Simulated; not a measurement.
Correlation energies from several functionals, in hartree. Species: Mc [Rn] 5f14 6d10 7s2 7p3; Ra+ [Rn] 7s1; Bk4+ [Rn] 5f7; P3+ [Ne] 3s2; Re+ [Xe] 4f14 5d5 6s1. Calculated with a radial shooting solver on a logarithmic mesh with Libxc functionals: non-relativistic Kohn-Sham, exchange-only B88, spin-polarised, spherical densities, point nucleus. Every spin shell is full or empty, so the densities are truly spherical. Functionals are evaluated on that one density, not self-consistently.

functional       Mc      Ra+     Bk4+       P3+      Re+
PW92        -12.515  -9.1459  -10.083   -1.0002  -7.6067
PZ          -12.532  -9.1567  -10.087  -0.99816  -7.6061
Wigner      -6.1762  -4.6783  -4.9885  -0.62896  -3.8527
P86         -8.5129  -6.0764  -6.7299  -0.50707  -4.9915
PW91        -8.1333  -5.7950  -6.4364  -0.49091  -4.7727
OP (B88)    -6.3036  -4.6413  -5.0856  -0.49146  -3.8536
TPSS        -7.6069  -5.3989  -6.0025  -0.44559  -4.4346
SCAN        -7.6669  -5.4377  -6.0553  -0.44710  -4.4929
r2SCAN      -7.6688  -5.4584  -6.0648  -0.45112  -4.5093
Tao-Mo      -7.4816  -5.2850  -5.8918  -0.40137  -4.3375

Run times: 5 timed runs behind this took 0.17 to 0.54 s of wall time each (median 0.45 s), on one thread (processor not recorded).
